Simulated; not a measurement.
Computed with an electronic-structure code on PBE0-D4/def2-TZVP structures; ΔE is electronic, products minus reactants. CCSD(T)/CBS adds triple-zeta CCSD(T) − MP2 to the extrapolated MP2 energy (def2 sets, frozen cores). DFT in def2-TZVPP. B3LYP here is the variant with VWN-RPA as its local correlation; programs differ in this. For Br outer-core shells are correlated without core-valence functions, which leaves a few kJ/mol of doubt a bond. Scalar relativity is left out up to krypton. One conformer a species, not always the lowest.

Reaction (formal exchange of groups at a C–B bond): `CNBCBr` + `CBO` → `OBCCBr` + `BNC`

```csv
level,ΔE (kJ/mol),difference from CCSD(T)/CBS
r2SCAN-D4,46.8,4.2
PBE0-D4,45.2,2.6
B3LYP-D4,44.7,2.1
ωB97M-V,43.2,0.6
B2PLYP,43.8,1.2
PBE,46.5,3.9
CCSD/def2-TZVPP,42.1,-0.5
CCSD(T)/def2-TZVPP,42.4,-0.2
SCS-MP2/def2-QZVPP,40.3,-2.3
CCSD/CBS(def2),42.3,-0.3
CCSD(T)/CBS,42.6,0
```

Largest T1 diagnostic among the species: 0.012.

CCSD(T)/CBS has its own doubt, a few kJ/mol and more with outer-core shells, so smaller differences from it don't rank the levels.

Wall times of runs on species here (8 to 12 atoms): PBE0-D4/def2-TZVPP single point (4 runs), 0.85 to 6 s each; CCSD(T)/def2-TZVPP single point (4 runs), 10 s to 7.9 min each. They ran on 2 to 4 threads of various Arm Neoverse processors (where recorded). Some hosts were shared, so the times are rough. The program was a development build.
